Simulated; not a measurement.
Results of a calculation; reference values are marked as such.
All-electron atom: Ar3+ in [Ne] 3s2 3p3 (the NIST ground configuration). Code: a radial shooting solver on a logarithmic mesh with Libxc functionals. Model: Dirac Kohn-Sham, exchange-only LDA, spin-unpolarised, spherical densities, finite nucleus; open shells fill j = l - 1/2 first; Fermi nuclear charge, rms radius 3.4274 fm.

X-ray form factor f0, the Fourier transform of the density (f0(0) = 15):

sin(theta)/lambda (1/angstrom)  f0 (electrons)
0.05                                    14.779
0.1                                     14.161
0.15                                    13.259
0.2                                     12.218
0.25                                    11.170
0.3                                     10.207
0.4                                      8.685
0.5                                      7.643
0.6                                      6.873
0.8                                      5.587
1                                        4.416
1.25                                     3.228
1.5                                      2.418
2                                        1.615

Timing: the run behind this took 0.06 s on one thread (processor not recorded).
